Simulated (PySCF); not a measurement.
Al(H)3(MeCN) (C₂H₆AlN), SMILES CC#N.[AlH3] (of its parts, which are bonded in the computed structure), neutral, multiplicity 1. Atoms are numbered in the order given.

```xyz
10

Al     0.0000     0.0000     1.9850
H      0.9776     1.2458     2.2395
H     -1.5677     0.2237     2.2395
H      0.5901    -1.4696     2.2395
C      0.0000     0.0000    -2.6482
C      0.0000     0.0000    -1.2027
N      0.0000     0.0000    -0.0513
H      0.6648     0.7930    -3.0197
H     -1.0192     0.1792    -3.0197
H      0.3544    -0.9723    -3.0197
```

Coordinates come from a PBE0-D3(BJ)/def2-SVP optimisation.

Method: PBE/def2-TZVP run with PySCF.

Gas-phase values at a fixed geometry.

Computed frontier levels, gap, dipole moment and polarisability:
The highest occupied level comes out as -5.96 eV. The lowest empty level is -1.91 eV. The orbital gap is 4.05 eV and the dipole moment is 8.07 D. The quadrupole, principal values (traceless, Buckingham form, about the centre of nuclear charge) is -4.23, -4.23, 8.46 D·Å and the mean static polarisability is 67.7 bohr³ (10.03 Å³). The polarisability, principal values comes out as 53.9, 53.9, 95.3 bohr³.
